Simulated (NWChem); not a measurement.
Molecule: AlNH6; SMILES of its parts N.[AlH3]

```xyz
8

Al     0.0000     0.0000    -0.8114
H      1.1200     1.1200    -1.0698
H      0.4099    -1.5299    -1.0698
H     -1.5299     0.4099    -1.0698
N      0.0000     0.0000     1.2784
H     -0.6726    -0.6726     1.6476
H     -0.2462     0.9188     1.6476
H      0.9188    -0.2462     1.6476
```
Atoms are numbered in this order, from 1.

Geometry: optimised at B3LYP/6-31G* (spherical d).

 States above −ε(HOMO) = 6.2 eV lie in this functional's continuum and hang on the basis.

Task: List the 4 lowest vertical singlet excitations from PBE/def2-SVPD, TDA (NWChem).

Result: 
```
state  energy (eV)  oscillator strength  leading excitation (squared amplitude)
-----  -----------  -------------------  --------------------------------------
S1            4.93                0.006                    HOMO−1 → LUMO (1.00)
S2            4.93                0.006                      HOMO → LUMO (1.00)
S3            6.75                0.028                  HOMO−1 → LUMO+1 (0.88)
S4            6.75                0.028                    HOMO → LUMO+1 (0.88)
```
